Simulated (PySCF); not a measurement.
Compound: B(SeMe2)Cl3, C2H6BCl3Se.
SMILES: `C[Se](C)->B(Cl)(Cl)Cl`

The calculation used TDDFT wB97X-D/def2-SVPD, vertical, gas phase, core orbitals frozen in the response (PySCF 2.14.0, density-fitted response routines). Geometry: PBE0-D3(BJ)/def2-SVP; no solvent, vibrations or thermal averaging. Relativistic effects, spin–orbit coupling among them, are left out although an element past zinc is present.

Broadening: Gaussians 0.4 eV wide at half height, area fixed by f = 4.319×10⁻⁹ ∫ε dν̃. The width is an assumption, not a result. The curve ends short of the highest state used, and states not computed would add to its high-energy end.

| E (eV) | ε (L mol⁻¹ cm⁻¹) |
| --- | --- |
| 5.84 | 0 |
| 5.91 | 0 |
| 5.98 | 0 |
| 6.04 | 0 |
| 6.11 | 1 |
| 6.18 | 2 |
| 6.25 | 4 |
| 6.32 | 7 |
| 6.39 | 11 |
| 6.46 | 27 |
| 6.53 | 79 |
| 6.60 | 235 |
| 6.67 | 622 |
| 6.74 | 1402 |
| 6.81 | 2675 |
| 6.88 | 4313 |
| 6.95 | 5877 |
| 7.01 | 6717 |
| 7.08 | 6784 |
| 7.15 | 6007 |
| 7.22 | 5031 |
| 7.29 | 4658 |
| 7.36 | 5381 |
| 7.43 | 7101 |

(1) Locate the maxima and give the states behind the curve.

(2) On this curve, what absorbance would a 10⁻⁴ mol/L sample give at 193 nm over a 1 cm path?

(3) Coming from long wavelengths, where does ε first pass 100 L mol⁻¹ cm⁻¹?

Results:

(1) 176 nm (7.05 eV), ε about 6900, made up of S2 (98%) (ε in L mol⁻¹ cm⁻¹; maxima over ε = 5, shares over 10%). At its high-energy end, 7.43 eV, the curve is still rising (ε about 7100, from S5). The states used: S1 6.44 eV (f 0.0001); S2 7.04 eV (f 0.100); S3 7.36 eV (f 0.0023); S4 7.40 eV (f 0.0033); S5 7.58 eV (f 0.128); S6 7.73 eV (f 0.015); S7 7.73 eV (f 0.020); S8 7.86 eV (f 0.012); S9 7.86 eV (f 0.0050); S10 8.03 eV (f 0.0082).

(2) 193 nm is 6.424 eV, where ε is about 17 L mol⁻¹ cm⁻¹, so A = ε c l ≈ 0.0017 (Beer–Lambert, with the gas-phase spectrum and the assumed width).

(3) At about 189 nm (6.55 eV), 0.11 eV above S1.

On Arm Neoverse V1, one thread, no GPU (shared host), this took 99 s of wall time (with the writing of density and orbital grids) and 1.1 GiB of memory at its peak.
